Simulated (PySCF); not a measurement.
**Telling isomers of C7H12O apart by NMR**

[PySCF 2.14.0 with density-fitted response routines: structure optimised with GFN2-xTB; shielding tensors at PBE0/pcSseg-1 (GIAO); no relativistic terms; one conformer; equivalent nuclei averaged; no solvent model]

References, each an isolated molecule treated in the same way: ¹H (σ = 31.72 ppm), ¹³C (σ = 186.93 ppm) vs TMS. Where no couplings were computed, multiplicities follow the n + 1 count of equivalent neighbours, and m marks all less simple cases (inequivalent or close neighbours, rings, F or P nearby). Shifts are as computed. Against solution values, carbons near 30 ppm lie about +3 ppm off and those near 130 ppm about +5 ppm. Of 1211 compounds with measured shifts, 218 miss one by over three times the rms of a fit or turn the order of signals round; such compounds aren't used in these exercises.

(1) Tabulate the signals of `C/C=C/C=C/OCC`, `C=C(C)[C@@H]1C[C@@H]1OC` and their relative energies.

(2) What is the quickest way to tell C/C=C/C=C/OCC from C=C(C)[C@@H]1C[C@@H]1OC?

Answers

(1) 
```tsv
SMILES	carbon types	δC	δH	E rel. (kcal/mol)
C/C=C/C=C/OCC	4×CH 1×CH2 2×CH3	157.1, 134.7, 130.6, 109.4, 65.3, 22.4, 17.3	6.79 (d, 1H), 6.08 (m, 1H), 5.68 (m, 1H), 5.38 (m, 1H), 3.72 (q, 2H), 1.90 (d, 3H), 1.40 (t, 3H)	0.0
C=C(C)[C@@H]1C[C@@H]1OC	1×C 2×CH 2×CH2 2×CH3	154.3, 119.6, 60.9, 60.3, 27.8, 26.4, 11.6	5.30 (m, 1H), 5.21 (m, 1H), 3.44 (s, 3H), 3.08 (m, 1H), 1.97 (s, 3H), 1.48 (m, 1H), 0.63 (m, 1H), 0.54 (m, 1H)	15.8
```

Energies are electronic energies at PBE0/pcSseg-1 on these geometries, without zero-point or thermal terms, each for the one conformer computed, which needn't be the lowest.

(2) Both give the same number of carbon signals, but DEPT or the intensities differ. The first has an alkene carbon bearing oxygen (CH) at 157.1 ppm, the second a fully substituted alkene carbon (C) at 154.3 ppm. In the proton spectra the most deshielded non-exchanging signals are 6.79 (d, 1H) and 5.30 (m, 1H).

Run times: of two timed runs behind this (PBE0/pcSseg-1 NMR shielding; inputs of 20 atoms), the shorter took 83 s of wall time and the longer 90 s, on one thread of Intel Xeon at 2.5 GHz. The hosts were shared with other jobs.
